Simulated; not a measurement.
# A barrier at the coupled-cluster level

Start structure (AlNH₆O₂, closed shell), relaxed at PBE0-D4/def2-TZVP:

```json
{"atom": "Al1", "x (Å)": "-0.3663", "y (Å)": "-0.1878", "z (Å)": "-0.2704"}
{"atom": "N2", "x (Å)": "-0.3523", "y (Å)": "1.5424", "z (Å)": "-0.5847"}
{"atom": "O3", "x (Å)": "0.5406", "y (Å)": "-1.1801", "z (Å)": "-1.3040"}
{"atom": "O4", "x (Å)": "-1.3677", "y (Å)": "-0.7494", "z (Å)": "0.9776"}
{"atom": "H5", "x (Å)": "1.5687", "y (Å)": "0.4496", "z (Å)": "1.2287"}
{"atom": "H6", "x (Å)": "1.6483", "y (Å)": "-0.2714", "z (Å)": "1.4216"}
{"atom": "H7", "x (Å)": "-0.9097", "y (Å)": "2.2148", "z (Å)": "-0.0864"}
{"atom": "H8", "x (Å)": "0.1423", "y (Å)": "1.9779", "z (Å)": "-1.3442"}
{"atom": "H9", "x (Å)": "0.5813", "y (Å)": "-2.1316", "z (Å)": "-1.2571"}
{"atom": "H10", "x (Å)": "-1.4852", "y (Å)": "-1.6644", "z (Å)": "1.2189"}
```

The step: AlNH₄O₂ ([NH2][Al]([OH])[OH]) + H₂ → AlH₃O₂ ([OH][AlH][OH]) + NH₃ (still joined by a long Al–N bond); bonds formed: Al1–H6, N2–H5; bonds broken: H5–H6; bonds weakened to dative contacts: Al1–N2. Program: an electronic-structure code. Basis: def2-TZVPP and def2-QZVPP. Cores are frozen in the correlated methods. Extrapolation: Hartree–Fock as exp(−7.88 √X), correlation as X^−2.97. Energies below are by CCSD(T) at an estimated basis limit (MP2 extrapolated from triple and quadruple zeta, plus CCSD(T) − MP2 in triple zeta).

Question: What are the electronic barrier and the energy of the step, from the start structure to the end structure? (Judge from chemistry; the value comes from the calculation.)

Answer: By the calculation: Barrier 91.6 kJ/mol; step energy -50.3 kJ/mol (downhill); reverse barrier, their difference, 141.8 kJ/mol. Barrier and step energy count from the start structure, the reverse barrier from the end structure.

The saddle point: One imaginary mode of 1234i cm⁻¹.
```json
{"pair": "Al1–H6", "start (Å)": "2.63", "saddle (Å)": "1.81", "end (Å)": "1.60"}
{"pair": "N2–H5", "start (Å)": "2.86", "saddle (Å)": "1.38", "end (Å)": "1.01"}
{"pair": "Al1–N2", "start (Å)": "1.76", "saddle (Å)": "1.87", "end (Å)": "2.02"}
{"pair": "H5–H6", "start (Å)": "0.75", "saddle (Å)": "1.02", "end (Å)": "3.04"}
```

Zero-point energy (harmonic, PBE0-D4): ZPE is 170.8 kJ/mol at the start and 175.6 kJ/mol at the saddle, so the barrier goes from 91.6 to 96.4 kJ/mol.

T1 diagnostic: at most 0.013. The end structure is not quite a true minimum (one mode of 58i cm⁻¹).

Labels in which every atom is bracketed show which atoms are joined, not bond orders.

For scale, one of the runs: CCSD(T)/def2-TZVPP, 219 basis functions, launched by `dft run in.yaml --threads 4 --pin off --events-out ev --progress --plain --max-ram 9574MiB`. The run took 76 s on 4 CPU threads of an Intel Xeon (shared host), with 3.4 GiB of host memory at its peak.
